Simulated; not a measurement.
What each rung costs, and what it gives

The pair of CO2 (SMILES O=C=O, atoms 1–3) and H2Te (SMILES [TeH2], atoms 4–6), both closed shells, in one local arrangement (a lower one may exist), relaxed at PBE0-D4/def2-TZVP:

O1  (0.757, 0.969, -1.891)
C2  (0.049, 0.054, -1.927)
O3  (-0.661, -0.857, -1.983)
Te4  (0.546, -0.524, 1.754)
H5  (-1.081, -0.736, 1.974)
H6  (0.392, 1.093, 2.073)
(Å)

Interaction energies are counterpoise-corrected; the time is that of the whole pair.

Basis: as named in each row; cores frozen in the correlated methods. Filled d shells of the heavier atoms are correlated. Core potentials replace the inner electrons of the atoms past krypton. The def2 sets are not built for correlating such inner shells, so the correlated values are less sure here. B3LYP uses VWN-RPA correlation. Extrapolation: Hartree–Fock as exp(−7.88 √X), correlation as X^−2.97.

Times are rough, for one single point on 4 threads of a shared host (Arm Neoverse V2).

The estimate by CCSD(T) at an estimated basis limit (MP2 extrapolated from triple and quadruple zeta, plus CCSD(T) − MP2 in triple zeta) is -0.065 eV.

| method | basis | time (s) | interaction energy (eV) | method less estimate |
| --- | --- | --- | --- | --- |
| SPW92 | def2-SVP | under 1 | -0.097 | -0.032 |
| PBE-D4 | def2-SVP | under 1 | -0.078 | -0.014 |
| PBE0-D4 | def2-SVP | under 1 | -0.076 | -0.012 |
| PBE-D4 | def2-TZVPPD | 1 | -0.084 | -0.019 |
| revPBE-D4 | def2-TZVPPD | 1 | -0.073 | -0.008 |
| BLYP-D4 | def2-TZVPPD | 1 | -0.074 | -0.010 |
| PBE0-D4 | def2-TZVPPD | 2 | -0.078 | -0.013 |
| HSE06-D4 | def2-TZVPPD | 2 | -0.078 | -0.013 |
| CCSD(T) | def2-SVP | 2 | -0.016 | 0.048 |
| B3LYP-D4 | def2-TZVPPD | 2 | -0.077 | -0.012 |
| wB97M-V | def2-SVP | 2 | -0.069 | -0.005 |
| r2SCAN-D4 | def2-TZVPPD | 2 | -0.066 | -0.001 |
| B2PLYP | def2-TZVPPD | 3 | -0.028 | 0.036 |
| wB97X-V | def2-TZVPPD | 4 | -0.067 | -0.003 |
| B97M-V | def2-TZVPPD | 5 | -0.065 | 0.000 |
| wB97M-V | def2-TZVPPD | 5 | -0.069 | -0.004 |
| MP2 | def2-QZVPPD | 8 | -0.067 | -0.003 |
| CCSD(T) | def2-TZVPPD | 91 | -0.051 | 0.014 |

No T1 diagnostic of these runs exceeds 0.019.
